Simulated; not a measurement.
Reactions of `F[SiH2]O[SiH3]`.

Calculated with an electronic-structure code (gas phase, PBE0-D4/def2-TZVP geometries, no zero-point term in ΔE). CCSD(T)/CBS is the MP2 limit (def2-TZVPP, def2-QZVPP) plus CCSD(T) − MP2 in def2-TZVPP, frozen cores. This one scheme is used for every species, atoms too. Functionals use def2-TZVPP. No spin–orbit coupling; open shells (•) take unrestricted orbitals. Spin–orbit coupling would lower the free atoms: a little for F. Each species was taken in one conformer, which may not be the lowest.

| reaction | CCSD(T)/CBS(def2) (eV) |
| --- | --- |
| `F[SiH2]O[SiH3]` + CH₃SH → `CS[SiH2]O[SiH3]` + H–F | ? |
| `F[SiH2]O[SiH3]` + `[AlH2][Cl]` → `F[SiH2][AlH][Cl]` + `O[SiH3]` | 1.47 |
| `F[SiH2]O[SiH3]` → H–F + `[SiH]O[SiH3]` | 3.59 |
| `F[SiH2]O[SiH3]` + `[SiH3]P` → `F[SiH2]P[SiH3]` + `O[SiH3]` | 1.09 |
| `F[SiH2]O[SiH3]` → F• + `[SiH2]O[SiH3]`• | 7.08 |
| `F[SiH2]O[SiH3]` + `[NH2][AlH2]` → `F[SiH2][NH][AlH2]` + `O[SiH3]` | ? |
| `F[SiH2]O[SiH3]` + `CN[SiH2]F` → `CN([SiH2]F)[SiH2]F` + `O[SiH3]` | 0.59 |
| `F[SiH2]O[SiH3]` → H• + `F[SiH2]O[SiH2]`• | ? |
| `F[SiH2]O[SiH3]` + `NC(O)(F)[SiH2]O` → `O[SiH2][SiH2]O[SiH3]` + `NC(O)(F)F` | 1.78 |
| `F[SiH2]O[SiH3]` + `CCCCl` → `CC([SiH3])CCl` + `O[SiH2]F` | 1.18 |

**Question.** Fill in the missing values. (An estimate is asked.)

**Answer.** The program gave: `F[SiH2]O[SiH3]` + CH₃SH → `CS[SiH2]O[SiH3]` + H–F: +0.84 eV; `F[SiH2]O[SiH3]` + `[NH2][AlH2]` → `F[SiH2][NH][AlH2]` + `O[SiH3]`: +0.54 eV; `F[SiH2]O[SiH3]` → H• + `F[SiH2]O[SiH2]`•: +4.30 eV.

Largest T1 diagnostic: 0.014, for `[SiH]O[SiH3]`.

Wall-clock times of runs on species here (2 to 14 atoms): PBE0-D4/def2-TZVPP single point (22 runs), 0.15 to 11 s each on 2 to 4 threads, plus one NVIDIA H100 GPU for one of the runs; PBE0-D4/def2-TZVP vibrational analysis (18 runs), 1.2 s to 4 min each on 2 to 4 threads. They ran on various AMD EPYC, Arm Neoverse and Intel Xeon processors (where recorded). Some hosts and some GPUs were shared, and the program was a development build.
